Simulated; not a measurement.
Results of a calculation; reference values are marked as such.
Problem. Isoelectronic series with 6 electrons, each ion in its NIST ground configuration. Code: a radial shooting solver on a logarithmic mesh with Libxc functionals. Model: Dirac Kohn-Sham, BLYP, spin-unpolarised, spherical densities, point nucleus; open shells are shared between the two j in proportion to 2j + 1. Total energies (hartree) and mean radii <r> (bohr) (* marks an orbital that is empty in some or all of the ions):

| ion | configuration | E (hartree) | 3p3/2* | 3p1/2* | 3s1/2* | 2p3/2 | 2p1/2 | 2s1/2 | 1s1/2 |
|---|---|---|---|---|---|---|---|---|---|
| Fr81+ | [He] 2s2 2p2 | -12437.2005 | 0.1463 | 0.1327 | 0.1436 | 0.05719 | 0.04827 | 0.05956 | 0.01475 |
| Ra82+ | [He] 2s2 2p2 | -12770.6183 | 0.1444 | 0.1305 | 0.1414 | 0.05646 | 0.04742 | 0.05859 | 0.01451 |
| Ac83+ | [He] 2s2 2p2 | -13110.5085 | 0.1426 | 0.1285 | 0.1392 | 0.05575 | 0.04658 | 0.05762 | 0.01428 |
| Th84+ | [He] 2s2 2p2 | -13457.0263 | 0.1407 | 0.1265 | 0.1370 | 0.05506 | 0.04576 | 0.05668 | 0.01405 |
| Pa85+ | [He] 2s2 2p2 | -13810.3355 | 0.1390 | 0.1245 | 0.1349 | 0.05438 | 0.04495 | 0.05575 | 0.01382 |
| U86+ | [He] 2s2 2p2 | -14170.6086 | 0.1372 | 0.1225 | 0.1329 | 0.05372 | 0.04415 | 0.05484 | 0.01360 |
| Pu88+ | [He] 2s2 2p2 | -14912.7862 | 0.1339 | 0.1187 | 0.1289 | 0.05244 | 0.04260 | 0.05305 | 0.01316 |
| Am89+ | [He] 2s2 2p2 | -15295.0872 | 0.1322 | 0.1169 | 0.1269 | 0.05182 | 0.04183 | 0.05218 | 0.01295 |
| Cm90+ | [He] 2s2 2p2 | -15685.1470 | 0.1307 | 0.1150 | 0.1250 | 0.05121 | 0.04108 | 0.05133 | 0.01274 |
| Bk91+ | [He] 2s2 2p2 | -16083.1947 | 0.1291 | 0.1132 | 0.1231 | 0.05061 | 0.04034 | 0.05048 | 0.01253 |
| Cf92+ | [He] 2s2 2p2 | -16489.4741 | 0.1276 | 0.1115 | 0.1212 | 0.05003 | 0.03961 | 0.04965 | 0.01233 |
| Es93+ | [He] 2s2 2p2 | -16904.2441 | 0.1261 | 0.1097 | 0.1194 | 0.04945 | 0.03889 | 0.04883 | 0.01213 |

Estimate the row of Np87+ ([He] 2s2 2p2).

Solution. E (hartree) -14538.0280; 3p3/2* 0.1355; 3p1/2* 0.1206; 3s1/2* 0.1309; 2p3/2 0.05307; 2p1/2 0.04337; 2s1/2 0.05394; 1s1/2 0.01338.

Run times: 13 timed runs behind this took 0.07 to 0.08 s of wall time each (median 0.07 s), on one thread (processor not recorded).
